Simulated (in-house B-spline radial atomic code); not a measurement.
**Ionising Rf V (Rf4+) with different functionals**

Computed with an all-electron radial atomic-structure program (B-spline basis): four-component Dirac-Coulomb Hamiltonian, Fermi nucleus of rms radius 5.95324 fm, spin-restricted, spherical fractional occupations for the functionals, and exact exchange of hybrids averaged over the configuration. The ionisation energy is the difference of two self-consistent energies, [Rn] 5f14 → [Rn] 5f13, without Breit or QED terms; ε is the level of the shell that loses the electron (mean over j). The electron is taken from both j subshells in proportion to 2j + 1, so the result is a j average, not the step between ground levels.

| method | rung | ΔSCF (eV) | -ε(5f) (eV) |
| --- | --- | --- | --- |
| B97-1 | global hybrid | ? | ? |
| BHandHLYP | global hybrid | 64.19 | 61.20 |
| PBE0 | global hybrid | 64.80 | 58.57 |
| HSE06 | range-separated hybrid | ? | ? |

Problem. What does HSE06 give?

Solution. ΔSCF 64.77 eV, and -ε(5f) = 58.13 eV.

Problem. What does B97-1 give?

Solution. ΔSCF 64.77 eV, and -ε(5f) = 58.03 eV.

Problem. Among the functionals, which spreads more, the ΔSCF values or the orbital energies?

Solution. The orbital energies: ΔSCF values span about 0.61 eV and the orbital energies 3.17 eV; here energy differences depend much less on the functional than eigenvalues do.

Problem. How do they compare with the NIST value?

Solution. NIST lists 64 eV ± 1.9 (tabulated theory, ground level to ground level). Errors run from +0.19 to +0.80 eV; all lie within about twice that uncertainty, so the table can't rank the methods.

Cost: 4 timed runs behind this took 5 to 17 s of wall time each, on one thread (processor not recorded).
